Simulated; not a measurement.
Values are calculated unless marked as measured or tabulated.
Species: Fm XXIV. Configuration: [Xe] 4f14 5d9 (the NIST ground configuration). Level of theory: scalar-relativistic Kohn-Sham, exchange-only LDA, spin-polarised, spherical densities, point nucleus; open shells are filled with parallel spins first (spin-orbit coupling, left out, can overturn this in heavy ions) (a radial shooting solver on a logarithmic mesh with Libxc functionals).

Unscreened Slater integrals over Kohn-Sham orbitals (hartree). They are taken over the spin-up orbitals.

integral     value
F0(5d,5d)   1.3216
F2(5d,5d)  0.70289
F4(5d,5d)  0.48544
F0(5d,5p)   1.3821
F2(5d,5p)  0.73110
G1(5d,5p)  0.91983
G3(5d,5p)  0.58575
F0(5d,5s)   1.4414
G2(5d,5s)  0.65298
F0(5p,5p)   1.4555
F2(5p,5p)  0.78446
F0(5p,5s)   1.5292
G1(5p,5s)  0.99979
F0(5s,5s)   1.6221

Derived for the open shells (J is the average intra-shell exchange parameter used in DFT+U). 5d: Racah B = F2/49 - 5 F4/441 = 0.008841 hartree, C = 35 F4/441 = 0.03853 hartree, C/B = 4.36, F4/F2 = 0.691, J = (F2 + F4)/14 = 0.08488 hartree.

Timing: the calculation behind this needed 0.31 s on one thread (processor not recorded).
